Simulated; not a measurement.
`FC([SiH3])[O][GaH][Br]`. Charge 0, multiplicity 1.

```xyz
11

F    -1.221   -0.715   -0.013
C    -0.526    0.593    0.280
Si    0.287    1.148   -1.367
O     0.339    0.289    1.261
Ga    0.113   -1.534    1.491
Br    1.632   -2.786    0.330
H    -1.364    1.218    0.617
H     1.256    0.105   -1.774
H     0.970    2.436   -1.092
H    -0.764    1.342   -2.397
H    -0.723   -2.097    2.664
```

Question: List the harmonic frequencies (cm⁻¹, unscaled) at PBE0-D4/def2-TZVP. (An estimate is asked.)

Answer: Computed: 36, 79, 121, 129, 153, 203, 272, 313, 430, 482, 556, 576, 622, 643, 755, 782, 901, 935, 939, 1227, 1266, 1352, 2058, 2234, 2247, 2267, 3015.

Question: Is this a minimum?

Answer: Yes, all 27 modes are real.

Question: Give the ideal-gas thermochemistry at 298.15 K and 1 bar (rigid rotor, harmonic oscillator; point group C1, symmetry number 1).

Answer: Zero-point energy 147.1 kJ/mol; H(298) − E = 174.3 kJ/mol; entropy 417.9 J/(mol·K), of which translation 176.7, rotation 126.5, vibration 114.8; G(298) − E = 49.7 kJ/mol. Modes under 100 cm⁻¹ are hindered rotations or soft bends, so the harmonic entropy is rough.

Wall times of runs on this molecule (11 atoms): PBE0-D4/def2-TZVP relaxation, 36 s; PBE0-D4/def2-TZVP vibrational analysis, 2.1 min. They ran on one NVIDIA H100 GPU, with 2 threads of AMD EPYC 7R13. The hosts and some GPUs were shared with other jobs. The program was a development build.
